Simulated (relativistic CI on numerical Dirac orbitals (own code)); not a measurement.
# Sensitivity of the levels of Cf to α and to the nuclear radius

These numbers are calculated, not measured: Dirac-Coulomb-Breit CI, KLI orbitals optimised for each configuration, valence Slater integrals scaled by 0.85, P86 correlation energy added to each configuration, derivatives by finite differences, QED left out (own radial code, finite nucleus).

Configurations in the expansion (outside the closed core [Rn]): 5f¹⁰7s², 5f¹¹7s, 5f¹¹7p, 5f¹², 5f¹¹6d, 5f¹⁰8s². The list is cut by size and lacks configurations that can hold low levels.

With x = (α/α₀)² − 1 an excitation energy changes as ω = ω₀ + qx; K = 2q/ω₀ is the relative enhancement. Terms are leading LS components, so labels can repeat. The field-shift factor is F = δν/δ⟨r²⟩ for the transition from the lowest level.

Lowest level 5f¹⁰7s² ⁵I8.

| Level | ω₀ (cm⁻¹) | q (cm⁻¹) | K | F (GHz/fm²) |
| --- | --- | --- | --- | --- |
| 5f¹⁰7s² ⁵I7 | 8933.6 | 7624 | 1.71 | 4 |
| 5f¹⁰7s² ³G5 | 10382.1 | -2225 | -0.429 | 3.16 |
| 5f¹⁰7s² ⁵I6 | 11900.7 | 4250 | 0.714 | 4.62 |
| 5f¹⁰7s² ³D2 | 12630.0 | -3635 | -0.576 | 3.72 |
| 5f¹⁰7s² ⁵I4 | 16313.9 | 2219 | 0.272 | 5.87 |
| 5f¹⁰7s² ⁵I5 | 16623.1 | 8593 | 1.03 | 6.65 |
| 5f¹⁰7s² ⁵F4 | 17132.9 | 2883 | 0.337 | 6.08 |
| 5f¹⁰7s² ³K8 | 17320.7 | 4058 | 0.469 | 6.08 |
| 5f¹⁰7s² ⁵G6 | 19469.9 | 4803 | 0.493 | 6.76 |
| 5f¹⁰7s² ⁵S2 | 19907.5 | 4413 | 0.443 | 7.03 |
| 5f¹⁰7s² ⁵F3 | 20842.3 | 5845 | 0.561 | 7.51 |
| 5f¹⁰7s² ³G4 | 20921.7 | 462.6 | 0.0442 | 6.92 |
| 5f¹⁰7s² ³D1 | 21535.9 | 5018 | 0.466 | 7.75 |

Correlation outside the listed configurations is missing or only estimated: errors of thousands of cm⁻¹ between configurations and terms are usual at this charge. Rates and lifetimes follow the computed energies and can be off by large factors. The fine structure of a lone outer electron comes out too small, for d and f at times inverted, and misplaced configurations move strength between like terms.
